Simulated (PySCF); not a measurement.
**Assignment exercise: C8H7BrO**

Atom-mapped SMILES (the numbers label the heavy atoms): `[CH3:1][c:2]1[cH:3][cH:4][cH:5][cH:6][c:7]1[C:8](=[O:9])[Br:10]`. Hydrogens are named by the atom that carries them.

PySCF calculation with geometry: PBE0-D3(BJ)/def2-SVP and PBE0/pcSseg-1 with gauge-including orbitals; relativity neglected, no solvent, rapidly exchanging positions averaged, single conformer.

δ = σ(ref) − σ, references computed at the same level: TMS for 13C (σ = 184.41 ppm), 1H (σ = 31.27 ppm).

(1) Assign these signals to the numbered atoms. 13C{1H} NMR (computed): δ 182.8, 151.1, 144.8, 140.6, 137.2, 134.9, 131.4, 27.1.

(2) Assign these signals to the numbered atoms. 1H NMR (600 MHz, computed): δ 8.94 (d, 1H), 7.62 (m, 1H), 7.52 (m, 1H), 7.40 (d, 1H), 2.67 (s, 3H).

Results:

(1) 
182.8 → C8, carbonyl carbon
151.1 → C2, substituted aromatic carbon
144.8 → C6, aromatic CH
140.6 → C4, aromatic CH
137.2 → C3, aromatic CH: the aromatic region
134.9 → C7, substituted aromatic carbon
131.4 → C5, aromatic CH: the aromatic region
27.1 → C1, methyl carbon on an aromatic ring: a saturated carbon with 1 carbon neighbour and no heteroatom attached

(2) 
8.94 → H(C6), hydrogen on an aromatic CH: ring current plus the deshielding of an ortho carbonyl group
7.62 → H(C4), hydrogen on an aromatic CH
7.52 → H(C5), hydrogen on an aromatic CH
7.40 → H(C3), hydrogen on an aromatic CH
2.67 → H(C1), hydrogen on a methyl carbon on an aromatic ring: benzylic-type position, deshielded by the ring

H(C4) and H(C5) lie closer than the usual error of such a calculation, so a measured spectrum could show them in the other order.

Spin–orbit coupling is missing: it shields a carbon bonded to bromine, so the measured shift of such a carbon is lower than the computed one. Shifts are as computed. Against solution values, carbons near 30 ppm lie about +2 ppm off and those near 130 ppm about +5 ppm; carbons on Br a further +13 ppm. Of 1313 compounds with measured shifts, 239 miss one by over three times the rms of a fit or turn the order of signals round; such compounds aren't used in these exercises. Multiplicities follow the n + 1 count of equivalent neighbours, as no J values were calculated; m marks all less simple cases, F and P coupling included.

Time and hardware: the PBE0/pcSseg-1 NMR shielding run behind this (17 atoms in its input) took 56 s on one thread of Arm Neoverse V2, with a peak memory of 0.99 GiB. The host was shared, so the time is rough.
